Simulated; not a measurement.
Mc, 115 electrons, occupied as [Rn] 5f14 6d10 7s2 7p3 (a chosen configuration; the ground configuration is not known). All-electron calculation, Dirac Kohn-Sham, Wu-Cohen GGA, spin-unpolarised, spherical densities, finite nucleus; open shells fill j = l - 1/2 first; Fermi nuclear charge, rms radius 6.1 fm (estimated from 0.836 A^(1/3) + 0.57 fm). Program: a radial shooting solver on a logarithmic mesh with Libxc functionals.

Unscreened Slater integrals over Kohn-Sham orbitals (cm^-1). Large and small components are both included.

\begin{tabular}{lr}
integral & value \\ \hline
F0(7p3/2,7p3/2) & 52667 \\
F2(7p3/2,7p3/2) & 27526 \\
F0(7p3/2,7p1/2) & 61328 \\
G2(7p3/2,7p1/2) & 25399 \\
F0(7p3/2,7s1/2) & 64264 \\
G1(7p3/2,7s1/2) & 23931 \\
F0(7p3/2,6d5/2) & 66841 \\
F2(7p3/2,6d5/2) & 19585 \\
G1(7p3/2,6d5/2) & 7741.1 \\
G3(7p3/2,6d5/2) & 6217.4 \\
F0(7p1/2,7p1/2) & 77801 \\
F0(7p1/2,7s1/2) & 84869 \\
G1(7p1/2,7s1/2) & 56042 \\
F0(7p1/2,6d5/2) & 92353 \\
G3(7p1/2,6d5/2) & 20812 \\
F0(7s1/2,7s1/2) & 94677 \\
F0(7s1/2,6d5/2) & 106500 \\
G2(7s1/2,6d5/2) & 37868 \\
F0(6d5/2,6d5/2) & 129430 \\
F2(6d5/2,6d5/2) & 68976 \\
F4(6d5/2,6d5/2) & 46432 \\
\end{tabular}

Time and hardware: the calculation behind this took 0.32 s (wall time) on one thread (processor not recorded).
